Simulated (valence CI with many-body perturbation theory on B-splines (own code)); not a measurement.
**Cm14+: E2, M1 decay**

Method: valence CI with perturbative core correlation (CI+MBPT): four valence electrons over a frozen Dirac-Fock core [Xe] 4f14 5d10, radial functions for each j: 7 s, 7 p, 7 d, 7 f, 4 g, 2 h, with the one-electron correlation potential Σ1, the two-electron term Σ2, the three-electron term Σ3, Breit, model QED; selected CI, second order for the rest, scaled by the run's own slope (own B-spline code, finite nucleus).

No measured levels were compared; by estimate terms of the open shell hold to a few per cent of their energy, and close levels can change places; configurations with another count of f electrons can be misplaced by thousands of cm⁻¹. Among the levels kept, up to 290 cm⁻¹ of a level comes from second order outside the variational space, and about a tenth of that is noise between levels of different J, which matters for small intervals.

Lines 1 to 50 of 120 in falling wavelength, among levels below 490310 cm⁻¹, chosen from the decays that carry over 1 % of a level's rate. Wavelengths and rates use the calculated energies, so an error of 3000 cm⁻¹ moves a line at 12330 Å by 37 % and its rate by three times that or more. Electric multipoles are in the length gauge, E1 and E2 with the static RPA response of the core. Weak lines are less certain than strong ones. Lines between different terms over intervals too small for the method are left out, as are lines whose strength nearly cancels. Branching is blank where the lifetime is uncertain.

Levels are named by their leading jj configuration (3d3/2^4 stands for four electrons in 3d with j = 3/2), which in mixed levels can hold well under half, so a name can repeat and another be missing.

```csv
λ vac (Å),Upper,Lower,Type,A (s⁻¹),Branch %
12330,(5f5/2 6s^2 6p1/2) J=2,(5f5/2 6s^2 6p1/2) J=3,M1,3.87e-01,3.4
9174,(5f5/2 5f7/2 6s^2) J=3,(5f5/2^2 6s^2) J=2,M1,2.75e+01,
8791,(5f7/2^2 6s^2) J=6,(5f5/2 5f7/2 6s^2) J=5,M1,2.95e+01,70.2
8358,(5f5/2 5f7/2 6s^2) J=2,(5f5/2 5f7/2 6s^2) J=3,M1,8.89e+00,2.2
8312,(5f7/2 6s^2 6p1/2) J=3,(5f5/2 6s^2 6p1/2) J=2,M1,2.03e+01,83.2
7185,(5f5/2 5f7/2 6s^2) J=5,(5f5/2^2 6s^2) J=4,M1,6.30e+01,78.4
6966,(5f7/2^2 6s^2) J=2,(5f5/2 5f7/2 6s^2) J=1,M1,2.04e+01,7.4
6707,(5f7/2^2 6s^2) J=4,(5f5/2 5f7/2 6s^2) J=4,M1,3.10e+01,8.1
6349,(5f7/2^2 6s^2) J=4,(5f5/2 5f7/2 6s^2) J=3,M1,4.26e+01,11.2
5776,(5f5/2 5f7/2 6s^2) J=6,(5f7/2^2 6s^2) J=6,M1,1.62e+01,13.8
5164,(5f7/2^2 6s^2) J=2,(5f5/2 5f7/2 6s^2) J=2,M1,7.48e+01,27.2
5086,(5f5/2 5f7/2 6s^2) J=3,(5f5/2^2 6s^2) J=4,M1,1.64e+00,
4966,(5f7/2 6s^2 6p1/2) J=3,(5f5/2 6s^2 6p1/2) J=3,M1,4.09e+00,16.8
4877,(5f5/2 5f7/2 6s^2) J=4,(5f5/2^2 6s^2) J=4,M1,2.49e+01,10.2
4652,(5f7/2^2 6s^2) J=4,(5f5/2 5f7/2 6s^2) J=5,M1,8.50e+00,2.2
4442,(5f7/2 6s^2 6p1/2) J=4,(5f5/2 6s^2 6p1/2) J=3,M1,1.35e+02,100.0
4374,(5f5/2 5f7/2 6s^2) J=2,(5f5/2^2 6s^2) J=2,M1,4.34e+01,10.8
3486,(5f5/2 5f7/2 6s^2) J=6,(5f5/2 5f7/2 6s^2) J=5,M1,5.94e+01,50.4
3192,(5f7/2^2 6s^2) J=2,(5f5/2 5f7/2 6s^2) J=3,M1,2.63e+01,9.6
2824,(5f7/2^2 6s^2) J=4,(5f5/2^2 6s^2) J=4,M1,5.41e+00,1.4
2316,(5f5/2^2 6s^2) J=4,(5f7/2 6s^2 6p1/2) J=4,M1,4.74e+00,6.1
2195,(5f5/2^2 6s^2) J=4,(5f7/2 6s^2 6p1/2) J=3,M1,1.45e+00,1.9
2150,(5f7/2^2 6s^2) J=0,(5f5/2 5f7/2 6s^2) J=1,M1,5.53e+02,
1941,(5f7/2^2 6s^2) J=0,(5f5/2 5f7/2 6s^2) J=2,E2,1.16e+01,
1925,(5f5/2^2 6s^2) J=2,(5f7/2 6s^2 6p1/2) J=4,E2,9.12e-01,1.1
1841,(5f5/2^2 6s^2) J=2,(5f7/2 6s^2 6p1/2) J=3,M1,1.63e+00,2.0
1841,(5f5/2^2 6s^2) J=2,(5f7/2 6s^2 6p1/2) J=3,E2,1.45e+00,1.8
1770,(5f5/2 6s^2 6p1/2) J=2,(6s^2 6p1/2^2) J=0,E2,1.09e+01,96.6
1752,(5f5/2 5f7/2 6s^2) J=5,(5f7/2 6s^2 6p1/2) J=4,E2,9.68e+00,12.0
1752,(5f5/2 5f7/2 6s^2) J=5,(5f7/2 6s^2 6p1/2) J=4,M1,2.81e+00,3.5
1737,(5f5/2^2 6s^2) J=4,(5f5/2 6s^2 6p1/2) J=2,E2,7.74e+00,10.0
1682,(5f5/2 5f7/2 6s^2) J=5,(5f7/2 6s^2 6p1/2) J=3,E2,4.90e+00,6.1
1591,(5f5/2 5f7/2 6s^2) J=3,(5f7/2 6s^2 6p1/2) J=4,M1,5.98e+00,
1591,(5f5/2 5f7/2 6s^2) J=3,(5f7/2 6s^2 6p1/2) J=4,E2,5.48e+00,
1570,(5f5/2 5f7/2 6s^2) J=4,(5f7/2 6s^2 6p1/2) J=4,E2,1.30e+01,5.3
1533,(5f5/2 5f7/2 6s^2) J=3,(5f7/2 6s^2 6p1/2) J=3,E2,2.41e+01,
1533,(5f5/2 5f7/2 6s^2) J=3,(5f7/2 6s^2 6p1/2) J=3,M1,5.30e+00,
1522,(5f5/2^2 6s^2) J=4,(5f5/2 6s^2 6p1/2) J=3,E2,3.86e+01,50.0
1522,(5f5/2^2 6s^2) J=4,(5f5/2 6s^2 6p1/2) J=3,M1,2.45e+01,31.8
1514,(5f5/2 5f7/2 6s^2) J=4,(5f7/2 6s^2 6p1/2) J=3,E2,1.62e+01,6.6
1507,(5f5/2^2 6s^2) J=2,(5f5/2 6s^2 6p1/2) J=2,E2,4.94e+01,60.4
1507,(5f5/2^2 6s^2) J=2,(5f5/2 6s^2 6p1/2) J=2,M1,1.12e+01,13.7
1461,(5f7/2^2 6s^2) J=6,(5f7/2 6s^2 6p1/2) J=4,E2,1.26e+01,29.8
1343,(5f5/2^2 6s^2) J=2,(5f5/2 6s^2 6p1/2) J=3,E2,1.26e+01,15.4
1343,(5f5/2^2 6s^2) J=2,(5f5/2 6s^2 6p1/2) J=3,M1,1.23e+00,1.5
1296,(5f5/2 5f7/2 6s^2) J=2,(5f7/2 6s^2 6p1/2) J=3,E2,3.60e+01,9.0
1296,(5f5/2 5f7/2 6s^2) J=2,(5f7/2 6s^2 6p1/2) J=3,M1,3.10e+01,7.7
1295,(5f5/2 5f7/2 6s^2) J=3,(5f5/2 6s^2 6p1/2) J=2,M1,3.21e+01,
1272,(5f7/2^2 6s^2) J=4,(5f7/2 6s^2 6p1/2) J=4,M1,1.17e+02,30.7
1235,(5f7/2^2 6s^2) J=4,(5f7/2 6s^2 6p1/2) J=3,M1,8.24e+01,21.6
```

Cost: the calculation behind this took 4.7 min (wall time) on one thread of Intel Xeon at 2.3 GHz. The host was shared with other jobs.
